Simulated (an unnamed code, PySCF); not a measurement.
B(H)(Me)2(SH2) (C2H9BS), SMILES CBC.S (of its parts, which are bonded in the computed structure), neutral, multiplicity 1. Atoms are numbered in the order given.

```xyz
13

B      0.6736     0.3630    -0.2100
H      1.6497    -0.3087    -0.5305
C      0.8004     1.1033     1.2071
H      1.5201     1.9316     1.0827
H      1.1931     0.4723     2.0211
H     -0.1416     1.5648     1.5530
C     -0.0405     1.1582    -1.4019
H      0.6136     2.0012    -1.6881
H     -1.0093     1.6040    -1.1137
H     -0.1958     0.5646    -2.3185
S     -0.5700    -1.2920     0.2400
H     -1.7852    -0.7083     0.3712
H     -0.8524    -1.7461    -1.0019
```
Charge 0, spin multiplicity 1.

Geometry: PBE0-D3(BJ)/def2-SVP. The structure was generated by enumeration; whether it is a known compound was not checked.

Two levels are set side by side: PBE-D3(BJ)/def2-SVP (unnamed code) and PBE0-D3(BJ)/def2-SVP (unnamed code). Each level has its own optimised geometry; the coordinates shown are those of the second. Frequencies come from the Hessian of PySCF at each geometry. Differences are taken from unrounded values.

| quantity | PBE0-D3(BJ) | PBE-D3(BJ) | PBE-D3(BJ) minus PBE0-D3(BJ) |
|---|---|---|---|
| mean bond length (Å) | 1.323 | 1.331 | 0.007 |
| bond B1–C3 (Å) | 1.604 | 1.611 | 0.007 |
| bond B1–C7 (Å) | 1.601 | 1.607 | 0.006 |
| bond B1–S11 (Å) | 2.119 | 2.105 | -0.014 |
| bond B1–H2 (Å) | 1.227 | 1.237 | 0.009 |
| bond C3–H4 (Å) | 1.104 | 1.112 | 0.008 |
| bond C3–H5 (Å) | 1.102 | 1.110 | 0.008 |
| bond C3–H6 (Å) | 1.105 | 1.113 | 0.008 |
| bond C7–H8 (Å) | 1.105 | 1.113 | 0.008 |
| bond C7–H9 (Å) | 1.105 | 1.113 | 0.008 |
| bond C7–H10 (Å) | 1.103 | 1.111 | 0.008 |
| bond S11–H12 (Å) | 1.354 | 1.369 | 0.014 |
| bond S11–H13 (Å) | 1.352 | 1.365 | 0.013 |
| highest harmonic wavenumber (cm⁻¹) | 3129 | 3038 | -90 |
| mean harmonic wavenumber (cm⁻¹) | 1396 | 1353 | -43 |
| zero-point energy (kcal/mol) | 65.86 | 63.82 | -2.04 |

Exact exchange shortens and stiffens bonds; PBE has none. Differences between two approximate levels are no errors against the true value.
